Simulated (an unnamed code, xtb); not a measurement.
**Ranking isomers of C3H8OZn**

3 gas-phase structures of C3H8OZn, found in a search over its isomers (lower ones may exist). Each was relaxed with GFN2-xTB; where two conformers were screened, the lower at r2SCAN-D4/def2-SVP is listed:

A. `CC[CH2][Zn][OH]`, a singlet
B. `CC(C)[O][ZnH]`, a singlet
C. `CCC[O][ZnH]`, a singlet

Task: Make a reasoned guess at their ranking by r2SCAN-D4/def2-SVP single-point energy.

Result: Calculated order at r2SCAN-D4/def2-SVP: A (0.000), B (0.277), C (0.388) eV.

Energies above the lowest of each column, in eV; the last columns are at B3LYP/6-31G* geometries:

| structure | GFN2-xTB | HF/STO-3G | r2SCAN-D4/def2-SVP | B3LYP/6-31G* | CCSD(T)/def2-SVP + ΔMP2/def2-TZVPP |
| --- | --- | --- | --- | --- | --- |
| A | 0.840 | 0.366 | 0.000 | 0.000 | 0.000 |
| B | 0.000 | 0.000 | 0.277 | 0.417 | 0.481 |
| C | 0.141 | 0.344 | 0.388 | 0.549 | 0.673 |

CCSD(T)/def2-SVP + ΔMP2/def2-TZVPP puts A lowest; GFN2-xTB picks B, HF/STO-3G picks B. Flexible structures stand in one conformer each, not always the lowest. The ΔMP2 step shifts differences by up to 0.305 eV, which makes them less sure. ΔMP2 is the change of the MP2 energy from the smaller to the larger basis.

Programs: unnamed code, xtb 6.7.1 (Pople sets with spherical d functions).

Wall times with 13 atoms in the input: unnamed code (18 runs), 0.66 s to 4 min each. They ran on 2 threads of Arm Neoverse V1. Each time covers all that its run computed. The hosts were shared, so the times are rough. The unnamed code was a development build.
